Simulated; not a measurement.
**Molecular dynamics of CH₃AsO**

input.yaml

```yaml
crystal:
  periodic: [false, false, false]
  atoms:
    - { symbol: C, position_ang: [0.064942, -0.375137, -0.547372] }
    - { symbol: O, position_ang: [-1.195383, 0.13023, -0.220413] }
    - { symbol: As, position_ang: [0.122821, 1.301747, 0.528072] }
    - { symbol: H, position_ang: [0.379794, -0.293337, -1.608466] }
    - { symbol: H, position_ang: [0.375207, -1.313036, -0.041459] }
    - { symbol: H, position_ang: [0.252618, 0.549522, 1.889647] }
basis:
  gaussian: { orbitals: def2-SVP }
hamiltonian:
  xc: blyp
  dispersion: d4
md:
  timestep: 0.5
  n_steps: 150
  ensemble: nvt_nose_hoover
  temperature: 400.0
  initial_velocities: maxwell_boltzmann
  seed: 225101
scf:
  lower_state_search: "off"
```

Launched with:

```bash
$ dft run input.yaml --threads 1 --pin off --max-ram 2048MiB --backend cpu --events-out ev --progress --plain --runs-dir out
```

It starts from a relaxed structure.

Output, in part (step lines, the closing report, with atoms numbered from 0):

```
md step     0: t =     0.00 fs  T =   400.0 K  F+E_penalty+E_count = -63963.71429615 eV  E_kin = 0.206816 eV  conserved = -63963.50748015 eV  (17 SCF iters)
[... lines left out ...]
Total energy: -63963.54345233 eV, -2350.6168658261 hartree
Atom 0 at     0.102520    -0.403504    -0.569235 Å, force    -2.079005     0.191902     1.478176 eV/Å
Atom 1 at    -1.216283     0.119465    -0.224049 Å, force     1.257526     0.312430     0.084383 eV/Å
Atom 2 at     0.125184     1.309956     0.532807 Å, force    -0.388601    -1.134684    -0.323228 eV/Å
Atom 3 at     0.257352    -0.319522    -1.639569 Å, force     0.667793    -0.041110    -0.653899 eV/Å
Atom 4 at     0.253131    -1.407392    -0.082651 Å, force     0.467408     0.554958    -0.301697 eV/Å
Atom 5 at     0.205431     0.568783     1.928234 Å, force     0.074880     0.116503    -0.283735 eV/Å
Dipole moment:     0.373148     0.042460     0.037889 e Å
```

The steps, from the saved trajectory:

| time (fs) | T (K) | potential energy less start (eV) | conserved less start (meV/atom) |
| --- | --- | --- | --- |
| 0.0 | 400 | 0.000 | 0.00 |
| 2.5 | 265 | 0.070 | 0.10 |
| 5.0 | 153 | 0.128 | 0.09 |
| 7.5 | 102 | 0.155 | 0.10 |
| 10.0 | 114 | 0.149 | 0.09 |
| 12.5 | 165 | 0.123 | 0.09 |
| 15.0 | 247 | 0.080 | 0.07 |
| 17.5 | 284 | 0.062 | 0.04 |
| 20.0 | 196 | 0.108 | 0.12 |
| 22.5 | 194 | 0.110 | 0.05 |
| 25.0 | 141 | 0.138 | 0.10 |
| 27.5 | 128 | 0.145 | 0.09 |
| 30.0 | 184 | 0.117 | 0.11 |
| 32.5 | 331 | 0.041 | 0.04 |
| 35.0 | 329 | 0.044 | 0.06 |
| 37.5 | 221 | 0.101 | 0.09 |
| 40.0 | 146 | 0.141 | 0.08 |
| 42.5 | 97 | 0.167 | 0.12 |
| 45.0 | 178 | 0.126 | 0.08 |
| 47.5 | 273 | 0.078 | 0.07 |
| 50.0 | 293 | 0.069 | 0.05 |
| 52.5 | 191 | 0.125 | 0.12 |
| 55.0 | 177 | 0.132 | 0.08 |
| 57.5 | 193 | 0.126 | 0.08 |
| 60.0 | 167 | 0.141 | 0.09 |
| 62.5 | 170 | 0.141 | 0.12 |
| 65.0 | 291 | 0.080 | 0.07 |
| 67.5 | 355 | 0.050 | 0.06 |
| 70.0 | 289 | 0.087 | 0.09 |
| 72.5 | 208 | 0.132 | 0.09 |
| 75.0 | 135 | 0.171 | 0.10 |

All steps were run. The conserved energy stayed within 0.12 meV per atom of its start (net change 0.1 meV per atom), so the integration is sound. The mean temperature of the second half is 47 % below the set value. A run of 0.075 ps of so small a system gives no equilibrium averages.

The same pairs are bonded in the first frame and the last. Pairs count as bonded within 1.25 times the sum of covalent radii (0.12 Å more for H–H).

Last frame:

```xyz
6
Properties=species:S:1:pos:R:3
C 0.102 -0.404 -0.569
O -1.216 0.119 -0.224
As 0.125 1.310 0.533
H 0.257 -0.320 -1.640
H 0.253 -1.407 -0.083
H 0.205 0.569 1.928
```

The run took 2.9 min on 1 CPU thread of a shared host.
